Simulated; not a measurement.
Values are calculated unless marked as measured or tabulated.
Cm26+, 70 electrons, occupied as [Xe] 4f14 5d2. Code: a radial shooting solver on a logarithmic mesh with Libxc functionals. Model: scalar-relativistic Kohn-Sham, LDA (Slater exchange, VWN5 correlation), spin-polarised, spherical densities, finite nucleus; open shells are filled with parallel spins first (spin-orbit coupling, left out, can overturn this in heavy ions); Fermi nuclear charge, rms radius 5.8153 fm.

Normalised radial functions P(r) = r R(r), r in bohr:

```
   r/bohr * 4f up (the largest magnitude, 1.86, reaches the edge; | marks zero)
 0.001013 *
 0.001319 *
 0.001717 *
 0.002236 *
 0.002911 *
 0.003791 *
 0.004936 *
 0.006479 *
 0.008437 *
  0.01099 *
  0.01431 *
  0.01863 *
  0.02426 *
  0.03158 |*
  0.04113 | *
  0.05355 |   *
  0.07029 |       *
  0.09153 |              *
   0.1192 |                         *
   0.1552 |                                     *
   0.2021 |                                                 *
   0.2631 |                                                      *
   0.3426 |                                                 *
   0.4461 |                                   *
   0.5809 |                  *
   0.7625 |      *
   0.9929 | *
    1.293 *
    1.684 *
    2.192 *
```

4f up: eigenvalue -1119.4 eV, 0 radial nodes, <r> = 0.321 bohr, 90 % of the charge inside 0.492 bohr.

Run time: the calculation behind this took 0.25 s of wall time on one thread (processor not recorded).
